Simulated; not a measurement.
`C[O][Hf]([Cl])([N](C)C)[N](C)C` + `[SiH3]N[SiH2]Cl` → `CN([SiH3])[SiH2]Cl` + `C[N](C)[Hf]([OH])([Cl])[N](C)C`  (substitution at a C–O bond)

Computed with an electronic-structure code on PBE0-D4/def2-TZVP structures; ΔE is electronic, products minus reactants. CCSD(T)/CBS is the MP2 limit (def2-TZVPP, def2-QZVPP) plus CCSD(T) − MP2 in def2-TZVPP, frozen cores. Functionals use def2-TZVPP. def2 core potentials past Kr. For Hf outer-core shells are correlated without core-valence functions, which leaves a few kJ/mol of doubt a bond. Each species was taken in one conformer, which may not be the lowest.

`C[O][Hf]([Cl])([N](C)C)[N](C)C`:

```xyz
25

C    -1.474    1.435   -2.806
O    -0.560    1.172   -1.794
Hf    0.277    0.857   -0.098
Cl    1.206    2.865    0.829
N    -1.065    0.121    1.235
C    -2.204    0.968    1.506
C    -1.110   -1.117    1.965
N     1.693   -0.563   -0.331
C     2.096   -1.336   -1.476
C     2.492   -0.830    0.844
H    -2.487    1.136   -2.511
H    -1.206    0.884   -3.713
H    -1.486    2.503   -3.046
H    -2.146    1.905    0.937
H    -3.153    0.482    1.235
H    -2.261    1.248    2.567
H    -0.240   -1.734    1.732
H    -2.009   -1.702    1.719
H    -1.122   -0.946    3.052
H     3.143   -1.140   -1.748
H     2.005   -2.416   -1.286
H     1.474   -1.095   -2.340
H     2.169   -0.209    1.691
H     2.411   -1.879    1.163
H     3.555   -0.609    0.675
```

`[SiH3]N[SiH2]Cl`:

Cartesian coordinates in Å:
```
Si 0.820 0.465 -1.262
N -0.579 0.037 -0.333
Si -0.654 -0.295 1.341
Cl -0.173 -2.249 1.807
H 1.887 0.807 -0.289
H 1.281 -0.648 -2.134
H 0.528 1.634 -2.133
H -1.404 -0.214 -0.861
H 0.332 0.555 2.040
H -2.038 -0.091 1.822
```

`CN([SiH3])[SiH2]Cl`:

```xyz
13

C    -0.056   -0.520    1.421
N    -0.024    0.115    0.102
Si   -1.526    0.163   -0.763
Si    1.498    0.487   -0.576
Cl    2.523   -1.193   -1.209
H    -0.927   -0.181    1.990
H     0.833   -0.254    1.999
H    -0.097   -1.612    1.352
H    -2.534    0.901    0.046
H    -1.293    0.849   -2.057
H    -2.061   -1.205   -1.007
H     1.304    1.351   -1.758
H     2.360    1.100    0.461
```

`C[N](C)[Hf]([OH])([Cl])[N](C)C`:

```xyz
22

C     1.375   -0.514   -2.515
N     0.780    0.093   -1.347
C     0.997    1.514   -1.288
Hf   -0.189   -1.181   -0.105
O     1.016   -2.500    0.630
Cl   -1.980   -2.168   -1.356
N    -0.902   -0.054    1.408
C    -0.612   -0.072    2.818
C    -1.917    0.909    1.048
H     1.185   -1.595   -2.542
H     2.465   -0.374   -2.542
H     0.960   -0.101   -3.446
H     0.571    2.025   -2.163
H     2.069    1.759   -1.259
H     0.536    1.936   -0.393
H     1.843   -2.974    0.607
H    -0.238    0.902    3.164
H     0.148   -0.823    3.043
H    -1.507   -0.309    3.411
H    -1.609    1.936    1.293
H    -2.868    0.711    1.562
H    -2.125    0.881   -0.029
```

```
      level  ΔE (kJ/mol)
LDA (SPW92)        -12.0
     PBE-D4         -8.3
     B2PLYP         -2.5
       PBE0         -5.1
```

(1) What does CCSD(T)/CBS give? (Estimate.)

Largest T1 diagnostic among the species: 0.014.

## Answers

(1) The program gave: -9.5 kJ/mol. The listed levels differ from it by -2.5, 1.2, 7.0, 4.4 kJ/mol.

The D4 term adds −6.4 kJ/mol with B3LYP and −3.1 kJ/mol with PBE0; it sums over pairs of atoms, weighted by their polarisabilities, and B3LYP, whose exchange is more repulsive, gets the larger term. At CCSD(T), def2-SVP lies +7.5 kJ/mol from the extrapolated value and def2-TZVPP +3.4 kJ/mol.

B3LYP here is the variant with VWN-RPA as its local correlation; programs differ in this.

CCSD(T)/CBS has its own doubt, a few kJ/mol and more with outer-core shells, so smaller differences from it don't rank the levels.

Wall-clock times of runs on species here (10 to 25 atoms): PBE-D4/def2-TZVPP single point (4 runs), 1.3 to 9.5 s each on 2 to 4 threads, plus one NVIDIA H100 GPU for 2 of the runs; PBE0-D4/def2-TZVPP single point (4 runs), 1.7 to 16 s each on 2 to 4 threads, plus one NVIDIA H100 GPU for 2 of the runs; CCSD(T)/def2-SVP single point (4 runs), 2.1 to 12 s each on 2 to 4 threads, plus one NVIDIA H100 GPU for 2 of the runs; PBE0-D4/def2-TZVP relaxation (4 runs), 36 s to 5.1 min each on 2 to 4 threads, plus one NVIDIA H100 GPU for 2 of the runs; CCSD(T)/def2-TZVPP single point (4 runs), 44 s to 3.8 min each on 2 to 4 threads, plus one NVIDIA H100 GPU for 2 of the runs; PBE0-D4/def2-TZVP vibrational analysis (2 runs), 87 s to 1.9 min each on 2 to 4 threads. They ran on AMD EPYC 7R13 or AMD EPYC 9R45 (where recorded). Some hosts and some GPUs were shared with other jobs. The program was a development build.
